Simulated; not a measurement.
Results of a calculation; reference values are marked as such.
Question: All-electron atom: neutral americium in [Rn] 5f7 7s2 (the NIST ground configuration). Code: a radial shooting solver on a logarithmic mesh with Libxc functionals. Model: Dirac Kohn-Sham, PBE, spin-unpolarised, spherical densities, finite nucleus; open shells are shared between the two j in proportion to 2j + 1; Fermi nuclear charge, rms radius 5.9048 fm. Some entries of the table are withheld. Estimate them.

orbital  occ.  eigenvalue (eV)  r(max) (bohr)  <1/r> (bohr^-1)
1s1/2       2              (1)       0.007664            129.8
2s1/2       2        -23648.47        0.04622            33.07
2p1/2       2        -22857.87            (2)            33.07
2p3/2       4        -18363.77            (3)            23.65
3s1/2       2        -6030.338         0.1307            11.99
3p1/2       2        -5663.523         0.1206            11.91
3p3/2       4        -4619.327         0.1391            9.417
3d3/2       4              (4)         0.1067            9.321
3d5/2       6              (5)         0.1115            8.834
4s1/2       2        -1564.054         0.2903            5.146
4p1/2       2        -1395.768         0.2858            5.040
4p3/2       4        -1119.136         0.3212            4.184
4d3/2       4        -850.3083         0.3084            4.007
4d5/2       6        -799.9568         0.3184            3.836
4f5/2       6        -446.1344         0.2688            3.581
4f7/2       8        -432.6512         0.2732            3.517
5s1/2       2              (6)         0.5981            2.306
5p1/2       2        -283.5243         0.6131            2.196
5p3/2       4        -215.5407         0.6854            1.874
5d3/2       4              (7)         0.7345            1.652
5d5/2       6              (8)         0.7578            1.586
6s1/2       2         -50.4296          1.268           0.9625
6p1/2       2         -30.9722          1.382           0.8489
6p3/2       4         -20.3976          1.589           0.7074
7s1/2       2          -3.8882          3.442           0.3066
5f5/2       3          -3.1169         0.9482            1.025
5f7/2       4          -1.9641         0.9684           0.9869
6d3/2       0          -1.4663          2.350           0.3818
7p1/2       0          -1.3502          4.513           0.2222
6d5/2       0          -1.0596          2.544           0.3453
7p3/2       0          -0.8317          5.383           0.1848

Answer: 
(1) 1s1/2 eigenvalue (eV): -125077.2
(2) 2p1/2 r(max) (bohr): 0.03266
(3) 2p3/2 r(max) (bohr): 0.04199
(4) 3d3/2 eigenvalue (eV): -4034.038
(5) 3d5/2 eigenvalue (eV): -3826.004
(6) 5s1/2 eigenvalue (eV): -350.6866
(7) 5d3/2 eigenvalue (eV): -116.7404
(8) 5d5/2 eigenvalue (eV): -106.6141

The calculation behind this needed 0.26 s of wall time on one thread of Intel Xeon Platinum 8488C. The host was shared with other jobs, which can slow a run.
